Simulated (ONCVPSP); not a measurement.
**Cutoff test, lutetium, ONCV**

lutetium (Lu), optimised norm-conserving Vanderbilt (ONCV), made with ONCVPSP 4.0.1 (PBE, scalar-relativistic). Core [Kr] 4d10 5s2, reference 4f14 5p6 5d1 6s2. Waves: 6s: rc 3.35 bohr, ncon 3, nbas 6, qcut 2.4 1/bohr, 2 projectors, debl 3.2 Ha; 5p: rc 1.65 bohr, ncon 4, nbas 8, qcut 8.4 1/bohr, 2 projectors, debl 1.6 Ha; 5d: rc 2.80 bohr, ncon 4, nbas 9, qcut 4.6 1/bohr, 2 projectors, debl 2.3 Ha; 4f: rc 0.75 bohr, ncon 4, nbas 9, qcut 26.7 1/bohr, 2 projectors, debl 3.3 Ha. Local part: polynomial inside 0.60 bohr (lpopt 5, dvloc0 0 Ha). Core correction: none.

Problem. For each optimised wave give the share of its norm inside rc, the residual kinetic energy above qcut (Ha) and the cutoffs (Ha) for errors of 10, 1, 0.1 and 0.01 mHa per electron.

Solution.

```json
{"wave": "6s", "norm inside rc": "0.467", "residual KE": "7.1e-05", "10 mHa": "1.2", "1 mHa": "2.1", "0.1 mHa": "2.9", "0.01 mHa": "7.8"}
{"wave": "s projector 2", "norm inside rc": "0.158", "residual KE": "2.3e-01", "10 mHa": "10.8", "1 mHa": "17.1", "0.1 mHa": "37.3", "0.01 mHa": "82.8"}
{"wave": "5p", "norm inside rc": "0.736", "residual KE": "9.1e-07", "10 mHa": "16.7", "1 mHa": "23.5", "0.1 mHa": "28.1", "0.01 mHa": "31.8"}
{"wave": "p projector 2", "norm inside rc": "0.106", "residual KE": "9.1e-07", "10 mHa": "13.6", "1 mHa": "22.3", "0.1 mHa": "27.8", "0.01 mHa": "31.8"}
{"wave": "5d", "norm inside rc": "0.567", "residual KE": "1.6e-05", "10 mHa": "6.1", "1 mHa": "8.1", "0.1 mHa": "9.4", "0.01 mHa": "12.7"}
{"wave": "d projector 2", "norm inside rc": "0.200", "residual KE": "6.7e-04", "10 mHa": "8.3", "1 mHa": "10.4", "0.1 mHa": "22.8", "0.01 mHa": "47.5"}
{"wave": "4f", "norm inside rc": "0.640", "residual KE": "5.3e-06", "10 mHa": "224.3", "1 mHa": "259.5", "0.1 mHa": "288.9", "0.01 mHa": "318.8"}
{"wave": "f projector 2", "norm inside rc": "0.097", "residual KE": "2.7e-08", "10 mHa": "208.5", "1 mHa": "249.5", "0.1 mHa": "282.8", "0.01 mHa": "309.6"}
```

The occupied waves need 260 Ha and 289 Ha for 1 and 0.1 mHa. Note: ghosts flagged at negative energy: s at -885.3 eV, s at -75.8 eV, p at -355.2 eV, d at -75.8 eV; GHOST(+) flagged for s at 91.4 eV. A true bound ghost makes a file unfit for plane-wave use. 2 of 4 tests not solved or not reliable.

The ONCVPSP run behind this took 5.8 s of wall time on one thread (processor not recorded).
